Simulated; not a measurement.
Fr, 87 electrons, occupied as [Rn] 7s1 (the NIST ground configuration). Calculated with a radial shooting solver on a logarithmic mesh with Libxc functionals: scalar-relativistic Kohn-Sham, PBE, spin-unpolarised, spherical densities, point nucleus.

Normalised radial functions P(r) = r R(r), r in bohr:

r	5d	6p
0.003817	0.0006	0.0120
0.00637	0.0024	0.0262
0.01063	0.0089	0.0534
0.01788	0.0320	0.0958
0.02983	0.0995	0.1283
0.04978	0.2486	0.0776
0.08306	0.4127	-0.1003
0.1397	0.2242	-0.1503
0.2331	-0.4477	0.1770
0.389	-0.3907	0.1028
0.6543	0.7938	-0.3860
1.092	1.0384	0.1401
1.822	0.3553	0.7654
3.04	0.0337	0.4806
5.113	0.0005	0.0930
8.532	0.0000	0.0045
14.24	0.0000	0.0000
23.95	0.0000	0.0000

5d: eigenvalue -57.620 eV, 2 radial nodes at r = 0.169, 0.470 bohr, <r> = 1.03 bohr, 90 % of the charge inside 1.52 bohr. 6p: eigenvalue -12.208 eV, 4 radial nodes at r = 0.0641, 0.183, 0.427, 1.01 bohr, <r> = 2.26 bohr, 90 % of the charge inside 3.32 bohr.

The run behind this took 0.32 s of wall time on one thread (processor not recorded).
